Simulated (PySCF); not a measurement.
Nuclear quadrupole coupling in (Me2Al-mu-NH2)2

Species: (Me2Al-mu-NH2)2, C4H16Al2N2.
Geometry (PBE0-D3(BJ)/def2-SVP, Å), atoms numbered from 1 in this order:
```xyz
24
C4H16Al2N2 angstrom
Al     1.334   -0.339   -0.338
C      2.741    0.953    0.135
C      1.666   -2.056   -1.238
N      0.141   -0.613    1.211
Al    -1.350    0.335    0.332
C     -2.772   -0.943   -0.129
C     -1.657    2.058    1.231
N     -0.160    0.599   -1.221
H      3.476    0.522    0.836
H      3.312    1.285   -0.749
H      2.335    1.861    0.614
H      2.172   -1.924   -2.210
H      2.312   -2.719   -0.637
H      0.733   -2.614   -1.437
H     -0.048   -1.591    1.431
H      0.469   -0.182    2.075
H     -2.379   -1.849   -0.624
H     -3.518   -0.502   -0.813
H     -3.328   -1.281    0.763
H     -2.316    2.720    0.642
H     -2.142    1.931    2.214
H     -0.719    2.614    1.406
H      0.026    1.575   -1.450
H     -0.487    0.159   -2.082
```

Field gradients from the PBE0/pcSseg-1 (pcSseg-2 on Al) density (PySCF, non-relativistic), principal values in atomic units, ordered |Vxx| ≤ |Vyy| ≤ |Vzz|:

```
atom     Vxx     Vyy      Vzz
 Al1  0.0962  0.5465  -0.6427
  N4  0.0655  0.5608  -0.6263
 Al5  0.0968  0.5462  -0.6430
  N8  0.0658  0.5604  -0.6262
```

**Question.** Find the asymmetry η = (Vxx − Vyy)/Vzz and the couplings χ = eQV/h (234.96 MHz × Q in barn × V in au), with Q(27Al) = 0.1466 b, Q(14N) = 0.02044 b.

**Answer.** 
| atom | environment | nucleus | η | χzz (MHz) | χxx (MHz) | χyy (MHz) |
| --- | --- | --- | --- | --- | --- | --- |
| Al1 | aluminium bonded to 2 C and 2 N | 27Al | 0.70 | -22.14 | 3.31 | 18.82 |
| N4 | nitrogen bonded to 2 Al and 2 H | 14N | 0.79 | -3.008 | 0.315 | 2.693 |
| Al5 | aluminium bonded to 2 C and 2 N | 27Al | 0.70 | -22.15 | 3.33 | 18.81 |
| N8 | nitrogen bonded to 2 Al and 2 H | 14N | 0.79 | -3.007 | 0.316 | 2.692 |

**Question.** What is Vzz at Al5 in SI units (1 au = 9.71736 × 10²¹ V/m²)?

**Answer.** -0.6430 au = -6.248 × 10²¹ V/m².

Were the hydrogens deuterons (Q(2H) = 0.00286 b), χzz would run from 201 kHz (H22, H14, H17, H11 and 8 more) to 263 kHz (H15, H23, H16 and H24).

One conformer (not necessarily the lowest) at the PBE0-D3(BJ)/def2-SVP geometry, without solvent, vibrations or thermal averaging. A larger basis could move these couplings by a tenth or more.

Run time: the PBE0/pcSseg-1 Al:pcSseg-2 NMR shielding run behind this (24 atoms in its input) took 37 s on 2 threads of AMD EPYC 9R45, with a peak memory of 2.1 GiB. The host was shared, so the time is rough.
